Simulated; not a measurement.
Trial structure: C4H5O2 (charge +1), drawn as [CH2+][C@@H]1COC1=O.

```xyz
11

C     -0.3985     1.2545    -0.3676
C     -1.0189    -0.6372     0.0063
O     -1.5137     0.4299    -0.7865
C      0.1108     0.1276     0.4603
O     -0.0229     2.4325    -0.6033
C      1.4322    -0.3806    -0.0358
H     -0.7720    -1.5202    -0.6263
H     -1.7296    -0.8817     0.8268
H      0.0935     0.3528     1.5490
H      2.2130    -0.6351     0.6729
H      1.6061    -0.5424    -1.0959
```
Charge +1, spin multiplicity 1.

Calculation: B3LYP (VWN5)-D3(BJ)/def2-TZVP, restricted as run.

After 41 energy evaluations the energy has fallen by 78.5 kcal/mol and it ends as a complex of C3H5 + CO2 (closest contact C2···O3 2.6 Å, total charge +1), SMILES C=C[CH2+].O=C=O. Against the intended bonding: No longer counted as bonds: C1–C4 (1.49 → 4.35 Å), C2–O3 (1.42 → 2.57 Å). The end point (C1): minimum of the loosely bound pieces.

Final geometry:
```xyz
11

C     -1.3916     2.5033    -1.1636
C     -0.6490    -0.8165     0.2128
O     -0.8356     1.5335    -0.8178
C      0.5194    -0.7791     0.9492
O     -1.9336     3.4583    -1.5040
C      1.6926    -1.1373     0.3373
H     -0.6439    -1.1170    -0.8286
H     -1.6097    -0.5865     0.6579
H      0.5032    -0.4848     1.9912
H      2.6351    -1.1490     0.8744
H      1.7132    -1.4249    -0.7090
```

Which piece holds the charge is not read from the run. Distances between the pieces and their soft modes are only loosely converged. Bonds are judged by distance (1.2 times the sum of covalent radii, 1.32 for bridging hydrogen, 1.5 where pieces are held stiffly; atoms across a flat four-ring of two O, N, S or halogen bridges, and doubly bridged s-block atoms, are not joined).
